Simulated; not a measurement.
Species: SeO, charge 0, triplet. SeO (SMILES O=[Se], triplet).
B3LYP-D3(BJ)/def2-TZVP minimum from the program:
```
Se
O 1 1.6481
```
Charge 0, spin multiplicity 3.

Total energies in cc-pVQZ, 12 correlated electrons, 15 frozen orbitals. UHF or UKS for unpaired electrons; spin-orbit terms are left out. Correlated methods leave the cores frozen (noble-gas shells, and filled d and f shells in the p block). No relativity. The UHF reference of OSe (O=[Se], triplet) is spin-contaminated (<S^2> up to 0.07 over the pure value in the sets run). The determinant of OSe (O=[Se], triplet) is a saddle point of the SCF energy; a lower one exists, but only by about 0.002 eV.

```json
[
 {"method": "HF", "program": "unnamed code", "energy (Eh)": "-2474.74047", "minus CCSDT(Q) (mEh)": "425.74"},
 {"method": "MP2", "program": "unnamed code", "energy (Eh)": "-2475.13875", "minus CCSDT(Q) (mEh)": "27.46"},
 {"method": "CCSD", "program": "unnamed code", "energy (Eh)": "-2475.14228", "minus CCSDT(Q) (mEh)": "23.92"},
 {"method": "CCSD(T)", "program": "unnamed code", "energy (Eh)": "-2475.16357", "minus CCSDT(Q) (mEh)": "2.63"},
 {"method": "CCSDT(Q)", "program": "unnamed code", "energy (Eh)": "-2475.16620", "minus CCSDT(Q) (mEh)": "0.00"}
]
```

Rough core times of the program's runs on a shared machine: CCSD(T) 40 s, CCSDT(Q) 20 min.
